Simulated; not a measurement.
Isoelectronic series with 19 electrons, all held in the configuration [Ar] 3d1, which need not be the ground one along the series. Method: scalar-relativistic Kohn-Sham, BLYP, spin-polarised, spherical densities, finite nucleus; open shells are filled with parallel spins first (spin-orbit coupling, left out, can overturn this in heavy ions); Fermi nuclear charge, rms radius of each element as measured or else 0.836 A^(1/3) + 0.57 fm; computed with a radial shooting solver on a logarithmic mesh with Libxc functionals. Total energies (hartree) and mean radii <r> (bohr):

ion    E (hartree)    3d up  3p down   3p up  3s down
Pd27+  -4561.35939   0.3028   0.3387  0.3383   0.3468
Xe35+  -6508.75954   0.2446   0.2756  0.2754   0.2827
Sm43+   -8842.5865   0.2050   0.2318  0.2316   0.2372
Yb51+  -11590.1940   0.1764   0.1994  0.1992   0.2030
Pt59+  -14787.3443   0.1546   0.1744  0.1743   0.1761
Rn67+  -18480.8160   0.1374   0.1545  0.1544   0.1543
Pu75+  -22734.0242   0.1235   0.1382  0.1381   0.1360
No83+  -27636.1276   0.1120   0.1246  0.1245   0.1203
Og99+  -39941.9835  0.09411   0.1030  0.1030  0.09396

Estimate the row of Ds91+.

Answer. E (hartree) -33309.6189; 3d up 0.1024; 3p down 0.1130; 3p up 0.1130; 3s down 0.1065.

Time and hardware: 10 timed runs behind this needed 0.17 to 0.2 s of wall time each (median 0.18 s), on one thread (processor not recorded).
